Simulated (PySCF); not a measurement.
The vertical singlet excitations below were computed for one of the candidates. Computed with TDDFT CAM-B3LYP/def2-SVPD, vertical, gas phase, core orbitals frozen in the response (PySCF 2.14.0, density-fitted response routines). Geometries: GFN2-xTB, one conformer each.

| state | λ (nm) | f |
| --- | --- | --- |
| S1 | 230.0 | 0.0074 |
| S2 | 210.8 | 0.012 |
| S3 | 193.5 | 0.0009 |
| S4 | 190.7 | 0.0060 |
| S5 | 185.5 | 0.080 |
| S6 | 180.9 | 0.0050 |
| S7 | 177.3 | 0.050 |
| S8 | 174.9 | 0.072 |

Problem. Which structure fits? All have the formula C2H11PSSi2.
A. `CC[SiH2]S[SiH2]P`
B. `CS[Si@@](C)(P)[SiH3]`
C. `C[C@@H]([SiH3])S[SiH2]P`

Solution. C. Its S1 lies at 5.39 eV; the nearest of the others has S1 at 5.06 eV. S1 is HOMO→LUMO (67%), HOMO→LUMO+1 (15%). Löwdin shares by element: HOMO sulfur 65%, silicon 9% or more, carbon 8% or more, phosphorus 5%; LUMO sulfur 22%, silicon 17% or more, phosphorus 15%, carbon 7% or more (atoms not listed hold the other 39%). At the same level the other candidates give, for their lowest levels:
- `CC[SiH2]S[SiH2]P`: 207 nm (f 0.011); 203 nm (f 0.004); 193 nm (f 0.019); 187 nm (f 0.005); 185 nm (f 0.007); T1 5.61 eV; HOMO -8.31, LUMO 0.83 eV
- `CS[Si@](C)([SiH3])P`: 245 nm (f 0.019); 221 nm (f 0.020); 202 nm (f 0.023); 198 nm (f 0.015); 197 nm (f 0.054); T1 4.71 eV; HOMO -7.82, LUMO 0.50 eV

Conformer computed: `[CH3:1][C@@H:2]([SiH3:3])[S:4][SiH2:5][PH2:6]`: C1–C2–S4–Si5 72°, C2–S4–Si5–P6 27°, H–P6–Si5–S4 164°, H–P6–Si5–S4 71°.
Triplets come from the Tamm–Dancoff approximation.

Without π bonds the low states are Rydberg-like; a valence basis with one diffuse set may place them up to an eV too high.

Timing: 3 timed runs behind this (TDDFT CAM-B3LYP/def2-SVPD; inputs of 17 atoms) took 78 s to 1.7 min of wall time each, on one thread of Arm Neoverse N1 or Arm Neoverse V1. The hosts were shared, so the times are rough.
